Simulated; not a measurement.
The gradient vanishes at this geometry of C4H5Si, reached from a start meant as C4H5Si.

```xyz
10

C      0.7765    -1.0789    -0.1316
C     -0.5302    -1.2411    -0.4490
C     -1.3175    -0.0652    -0.2622
C      1.3165     0.1599     0.3944
Si    -0.3399     1.1110     0.6533
H     -0.9377    -2.1824    -0.8045
H     -2.3654    -0.0434    -0.5367
H     -0.4227     2.5480     0.2614
H      1.8341     0.7557    -0.3709
H      1.9863     0.0363     1.2458
```
Charge 0, spin multiplicity 2.

Q: Minimum or saddle, according to PBE0/def2-TZVP, unrestricted?

A: Minimum. Vibrational wavenumbers (cm⁻¹): 232, 350, 466, 486, 584, 628 (the lowest ones). Another start of this set ends 14.6 kcal/mol lower at this level (the intended structure, SMILES [C]1=CC=C[SiH2]1; Cs). <S²> is 1.04 against 0.75 for a pure state.
